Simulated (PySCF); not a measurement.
## NMR parameters of PtCpI(PH3)

PtCpI(PH3), C5H8IPPt, point group C1.

Geometry (Å), atoms numbered from 1 in this order:
```xyz
16

Pt    0.278   -0.199   -0.676
C    -0.757   -0.264    1.310
C    -0.289    1.111    1.502
C     1.084    1.099    1.439
C     1.516   -0.285    1.235
C     0.381   -1.130    1.346
H    -1.793   -0.588    1.405
H    -0.930    1.990    1.571
H     1.744    1.965    1.443
H     2.553   -0.615    1.186
H     0.375   -2.218    1.363
I     2.196   -0.021   -2.476
P    -1.247   -0.206   -2.284
H    -0.870    0.225   -3.580
H    -2.434    0.554   -2.101
H    -1.841   -1.451   -2.615
```

GIAO calculations in PySCF 2.14.0 with density-fitted response routines on the PBE0-D3(BJ)/def2-SVP structure: isolated species, scalar relativity only through the core potential, equivalent atoms averaged; basis pcSseg-1 (def2-TZVP on I, def2-TZVP on Pt).

Q: Give the isotropic shieldings (ppm) with B3LYP, PBE0.

A: 
```tsv
atoms	environment	B3LYP	PBE0
P13	phosphorus bonded to Pt, 3 H	417.8	440.3
C2/C3/C4/C5/C6	carbon bonded to 2 C, Pt, H	73.8	79.4
H7/H8/H9/H10/H11	hydrogen on a carbon bonded to 2 C, Pt	25.71	25.50
H14/H15/H16	hydrogen on a phosphorus bonded to Pt	26.63	26.50
HOMO–LUMO gap (eV)	–	3.22	3.61
```

Q: And the chemical shifts, against references computed in the same way?

A: 
| atoms | nucleus, reference | B3LYP | PBE0 |
| --- | --- | --- | --- |
| P13 | ³¹P, H3PO4 | -120.4 | -130.2 |
| C2/C3/C4/C5/C6 | ¹³C, TMS | 105.4 | 105.0 |
| H7/H8/H9/H10/H11 | ¹H, TMS | 5.68 | 5.77 |
| H14/H15/H16 | ¹H, TMS | 4.75 | 4.77 |

Q: Which part of the shielding of P13 depends on the functional?

A: Diamagnetic: B3LYP 966, PBE0 966 ppm; paramagnetic: B3LYP -548, PBE0 -526 ppm. The diamagnetic part, set mainly by inner electrons, hardly moves; the paramagnetic part goes with low-lying magnetically allowed excitations and carries the spread.

I, Pt is described by an effective core potential, so it has no shielding of its own here; spin–orbit effects on the atoms bonded to it, which can be large, are absent, and the values of these neighbours are rough. The averaged C atoms aren't alike in the static structure (σ from 55 to 96 ppm); the average presumes fast exchange among these sites. Experimental scales use liquid or dissolved standards, which lie at an offset from isolated H3PO4.

Time and hardware: of two timed runs behind this (inputs of 16 atoms), the shorter took 3 min of wall time and the longer 4 min, on one thread of Intel Xeon at 2.5 GHz. The hosts were shared with other jobs.
